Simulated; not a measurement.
`[SiH3][SnH]([Cl])[Cl]` + `[BH2][AlH][OH]` → `[BH2][AlH][O][SiH3]` + `[Cl][SnH2][Cl]` at 500 K and 1 bar (cleavage of the Si–Sn bond).

Isolated molecules relaxed with PBE0-D4/def2-TZVP; ΔE leaves out vibrations. CCSD(T)/CBS is the MP2 limit (def2-TZVPP, def2-QZVPP) plus CCSD(T) − MP2 in def2-TZVPP, frozen cores. Elements past krypton have def2 core potentials. For Sn outer-core shells are correlated without core-valence functions, which leaves a few kJ/mol of doubt a bond. Each species was taken in one conformer, which may not be the lowest.

```csv
species,CCSD(T)/CBS energy (Eh),H − E (kJ/mol),S (J/(mol·K))
`[SiH3][SnH]([Cl])[Cl]`,-1425.15460,137.6,452.8
`[BH2][AlH][OH]`,-344.39123,140.5,347.8
`[BH2][AlH][O][SiH3]`,-634.71196,196.7,454.2
`[Cl][SnH2][Cl]`,-1134.85982,74.1,355.6
```

H − E and S are ideal-gas, rigid-rotor, harmonic terms from PBE0-D4/def2-TZVP, for one conformer and one mirror image of each species. 1 Eh = 2625.50 kJ/mol, R = 8.31446 J/(mol·K).

Problem. By hand: ΔE, ΔH, ΔS and ΔG.

Solution. ΔE = (-634.71196) + (-1134.85982) − (-1425.15460) − (-344.39123) = -0.02595 Eh = -68.1 kJ/mol. Δ(H − E) = 196.7 + 74.1 − 137.6 − 140.5 = -7.3, so ΔH = -75.4 kJ/mol. ΔS = 454.2 + 355.6 − 452.8 − 347.8 = 9.2 J/(mol·K). ΔG = -75.4 − 500 × (9.2)/1000 = -80.0 kJ/mol.

Problem. By hand: the equilibrium constant, and the temperature at which ΔG would vanish if ΔH and ΔS stayed fixed.

Solution. log₁₀ K = −ΔG/(RT ln 10) = 8.4. ΔH and −TΔS have one sign here, so there is no such temperature.

The number of gas molecules stays the same, so ΔS is small and ΔH decides. A doubt of 5 kJ/mol in ΔE shifts log₁₀ K by 0.5 here. Other conformers and mirror images would add mixing entropy, several J/(mol·K) or more a flexible species. Modes under 60 cm⁻¹, often nearly free rotors, make the harmonic entropy too high. These are equilibria of isolated gas molecules and say nothing of rates. Largest T1 diagnostic: 0.012 (customary marks: 0.02 for closed shells, 0.045 for open ones).

ΔS is within the doubt of such terms, so its sign, and with it that verdict, could turn.

Wall times of runs on species here (5 to 10 atoms): PBE0-D4/def2-TZVPP single point (4 runs), 1.8 to 3.2 s each; MP2/def2-QZVPP single point (4 runs), 8 to 21 s each; PBE0-D4/def2-TZVP relaxation (4 runs), 9 to 21 s each; CCSD(T)/def2-TZVPP single point (4 runs), 11 s to 2 min each; PBE0-D4/def2-TZVP vibrational analysis (4 runs), 22 s to 2.2 min each. They ran on 2 to 4 threads of Arm Neoverse V1 or Arm Neoverse V2 (where recorded). Some hosts were shared with other jobs. The program was a development build.
